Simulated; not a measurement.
Relaxation path of C2H12Si3 (intended: SMILES C[C@H]([SiH3])[SiH2][SiH3]) (positions of C1 and Si5 exchanged). Method: PBE0/def2-TZVP, restricted as run.

```xyz
17

C      2.7318     0.0465    -0.0214
C     -0.6060    -0.2644     0.3852
Si    -2.2536     0.6134     0.5464
Si     0.7089     0.9933    -0.0699
Si    -0.6904    -1.3721    -0.6629
H     -0.9352    -0.9532    -1.6630
H     -1.4739    -2.1068    -0.3792
H      0.2769    -1.9136    -0.7269
H     -0.3463    -0.7077     1.3694
H     -2.1552     1.6579     1.5768
H     -3.2886    -0.3566     0.9331
H     -2.6131     1.2257    -0.7414
H      0.4426     1.5223    -1.4158
H      0.6824     2.0976     0.9007
H      2.7912    -1.0326    -1.0182
H      2.9759    -0.5079     1.3183
H      3.7525     1.0583    -0.3313
```
Charge 0, spin multiplicity 1.

Energy above the end point at the optimiser's evaluations (trial steps that it rejected included):

```
evaluation | kcal/mol
        1 | ############################## 320.14
        3 | ## 24.42
        4 |  2.08
        6 |  0.31
        8 |  0.27
       10 |  0.22
       11 |  0.17
       13 |  0.06
       15 |  0.01
       17 |  0.00
       18 |  0.00
       20 |  0.00
```

Distances along the way (Å):

```json
[
 {"evaluation": "1", "C1–C2": "3.38", "C1–H6": "4.14", "C1–H7": "4.74", "C1–H8": "3.22"},
 {"evaluation": "4", "C1–C2": "3.16", "C1–H6": "4.28", "C1–H7": "5.05", "C1–H8": "3.23"},
 {"evaluation": "8", "C1–C2": "3.12", "C1–H6": "4.44", "C1–H7": "5.13", "C1–H8": "3.38"},
 {"evaluation": "12", "C1–C2": "3.12", "C1–H6": "4.75", "C1–H7": "5.10", "C1–H8": "3.45"},
 {"evaluation": "16", "C1–C2": "3.11", "C1–H6": "4.84", "C1–H7": "5.08", "C1–H8": "3.50"},
 {"evaluation": "20", "C1–C2": "3.11", "C1–H6": "4.85", "C1–H7": "5.07", "C1–H8": "3.50"}
]
```

Outcome: the exchange itself gives the connectivity of an isomer, which the relaxation keeps, SMILES C[SiH2]C([SiH3])[SiH3]; minimum (C1). The intended structure (SMILES C[C@H]([SiH3])[SiH2][SiH3]) lies 13.9 kcal/mol higher at this level.
